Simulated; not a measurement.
Relaxation of Co(PH2)(CO)4 (C₄H₂CoO₄P) with RKS r2SCAN-D4/def2-SVP.

```sh
$ dft run in.yaml --threads 2 --pin off --events-out ev --progress --plain --max-ram 32768MiB --backend cuda --devices 0, --max-vram 18GiB
```

```yaml
crystal:
  periodic: [false, false, false]
  atoms:
    - {symbol: Co, position_ang: [0.077220, -0.138850, -0.448650]}
    - {symbol: P, position_ang: [0.035330, -0.169600, 1.940240]}
    - {symbol: H, position_ang: [0.509620, 1.103730, 2.229610]}
    - {symbol: H, position_ang: [-1.277810, 0.204900, 2.192680]}
    - {symbol: C, position_ang: [0.079380, -0.097790, -2.219700]}
    - {symbol: O, position_ang: [0.097510, -0.094420, -3.358630]}
    - {symbol: C, position_ang: [1.877290, -0.115070, -0.202550]}
    - {symbol: O, position_ang: [2.979620, -0.059210, 0.074840]}
    - {symbol: C, position_ang: [-0.819210, 1.390300, -0.129080]}
    - {symbol: O, position_ang: [-1.380670, 2.352780, 0.125460]}
    - {symbol: C, position_ang: [-0.807540, -1.713570, -0.240150]}
    - {symbol: O, position_ang: [-1.370730, -2.663200, 0.035920]}
basis:
  gaussian: {orbitals: def2-SVP}
hamiltonian: {xc: r2scan, dispersion: d4}
scf: {lower_state_search: "off"}
output: {orbitals: {seedname: orbitals}}
relax: {f_tol: 0.02, max_steps: 100}
```

Run time 16 s (2 threads of AMD EPYC 7R13 on a shared host and a share (18 GiB) of an NVIDIA H100 80GB HBM3), peak host memory 0.84 GiB.

Positions (Å) and forces (eV/Å) at steps 1, 2, 3, 4, 5, 6, 7 of 7:

```xyz
12
step=1 energy=-59262.6286 eV
Co    0.077   -0.139   -0.449   -0.072    0.107    0.328
P     0.035   -0.170    1.940    0.668   -1.250   -0.198
H     0.510    1.104    2.230    0.332    0.898    0.107
H    -1.278    0.205    2.193   -0.928    0.254    0.087
C     0.079   -0.098   -2.220   -0.021    0.029    0.833
O     0.098   -0.094   -3.359   -0.006    0.025   -0.866
C     1.877   -0.115   -0.203   -1.559   -0.089   -0.136
O     2.980   -0.059    0.075    1.065    0.034    0.101
C    -0.819    1.390   -0.129    0.651   -1.102   -0.257
O    -1.381    2.353    0.125   -0.410    0.708    0.031
C    -0.808   -1.714   -0.240    0.823    1.304   -0.089
O    -1.371   -2.663    0.036   -0.543   -0.919    0.060
12
step=2 energy=-59262.7131 eV
Co    0.071   -0.134   -0.393    0.083   -0.142   -0.293
P     0.066   -0.207    1.991    0.134   -0.209   -0.181
H     0.533    1.119    2.185    0.062    0.231    0.148
H    -1.287    0.186    2.156   -0.253    0.076    0.152
C     0.069   -0.082   -2.165    0.021   -0.013   -0.072
O     0.082   -0.070   -3.312   -0.023    0.028    0.042
C     1.865   -0.122   -0.185   -0.338    0.044    0.227
O     2.987   -0.074    0.053   -0.012   -0.042   -0.157
C    -0.824    1.397   -0.146    0.057   -0.109    0.167
O    -1.395    2.377    0.051    0.106   -0.178   -0.139
C    -0.799   -1.709   -0.230    0.112    0.288    0.304
O    -1.368   -2.680   -0.002    0.050    0.025   -0.199
12
step=3 energy=-59262.7405 eV
Co    0.078   -0.144   -0.400   -0.027    0.043   -0.199
P     0.056   -0.184    1.994   -0.028    0.083   -0.010
H     0.521    1.152    2.243   -0.027   -0.064   -0.032
H    -1.308    0.203    2.219    0.059   -0.021   -0.035
C     0.068   -0.079   -2.173    0.034   -0.044   -0.153
O     0.073   -0.056   -3.320   -0.023    0.029    0.164
C     1.858   -0.138   -0.193    0.084    0.032    0.240
O     2.985   -0.095    0.026   -0.160   -0.040   -0.156
C    -0.813    1.377   -0.155   -0.033    0.045    0.207
O    -1.385    2.359    0.029    0.078   -0.130   -0.129
C    -0.783   -1.709   -0.237   -0.071   -0.080    0.289
O    -1.351   -2.687   -0.032    0.114    0.148   -0.184
12
step=4 energy=-59262.7485 eV
Co    0.078   -0.142   -0.397   -0.005    0.004   -0.119
P     0.055   -0.179    1.994   -0.062    0.126    0.028
H     0.516    1.160    2.237   -0.029   -0.083   -0.021
H    -1.311    0.207    2.212    0.085   -0.033   -0.021
C     0.066   -0.075   -2.169    0.023   -0.034   -0.050
O     0.067   -0.046   -3.315   -0.017    0.024    0.070
C     1.852   -0.145   -0.185    0.128    0.036    0.133
O     2.982   -0.112    0.017   -0.092   -0.036   -0.100
C    -0.810    1.373   -0.148   -0.038    0.062    0.108
O    -1.383    2.356    0.023    0.023   -0.039   -0.073
C    -0.774   -1.706   -0.227   -0.088   -0.104    0.162
O    -1.337   -2.689   -0.042    0.072    0.077   -0.117
12
step=5 energy=-59262.7552 eV
Co    0.079   -0.144   -0.373   -0.019    0.036   -0.199
P     0.045   -0.151    2.002   -0.041    0.073    0.128
H     0.496    1.189    2.245    0.016   -0.044   -0.025
H    -1.317    0.238    2.227    0.031   -0.048   -0.032
C     0.065   -0.073   -2.146    0.008   -0.011    0.004
O     0.062   -0.038   -3.292   -0.011    0.017    0.025
C     1.857   -0.163   -0.183   -0.043    0.018    0.066
O     2.994   -0.151   -0.029    0.049   -0.020   -0.029
C    -0.814    1.372   -0.133    0.017   -0.030    0.046
O    -1.391    2.355    0.013   -0.005    0.011   -0.037
C    -0.762   -1.718   -0.229    0.015    0.062    0.087
O    -1.313   -2.715   -0.101   -0.017   -0.062   -0.035
12
step=6 energy=-59262.7580 eV
Co    0.079   -0.141   -0.368   -0.004   -0.004   -0.061
P     0.041   -0.143    2.012    0.012   -0.009    0.058
H     0.498    1.195    2.246   -0.026    0.000   -0.001
H    -1.326    0.230    2.226    0.015    0.014   -0.008
C     0.061   -0.065   -2.139    0.008   -0.025    0.032
O     0.051   -0.021   -3.284   -0.007    0.015   -0.009
C     1.857   -0.170   -0.177    0.057    0.008   -0.002
O     2.997   -0.175   -0.042   -0.052   -0.010   -0.003
C    -0.814    1.374   -0.136   -0.016    0.033    0.012
O    -1.393    2.360   -0.011    0.013   -0.023   -0.006
C    -0.755   -1.718   -0.216   -0.030   -0.042   -0.015
O    -1.296   -2.724   -0.110    0.030    0.043    0.003
12
step=7 energy=-59262.7587 eV
Co    0.082   -0.140   -0.370    0.007   -0.010    0.003
P     0.046   -0.136    2.019   -0.004    0.008   -0.004
H     0.472    1.213    2.246   -0.003   -0.002   -0.002
H    -1.327    0.216    2.224    0.004   -0.003    0.000
C     0.059   -0.062   -2.139    0.001   -0.001   -0.001
O     0.043   -0.009   -3.283   -0.001    0.002   -0.006
C     1.860   -0.179   -0.180   -0.002    0.004    0.002
O     3.000   -0.196   -0.047    0.001   -0.004   -0.001
C    -0.810    1.375   -0.137   -0.003    0.005    0.006
O    -1.389    2.361   -0.013    0.001   -0.001    0.000
C    -0.750   -1.718   -0.215   -0.003    0.004    0.003
O    -1.287   -2.726   -0.104    0.002   -0.001    0.000
```
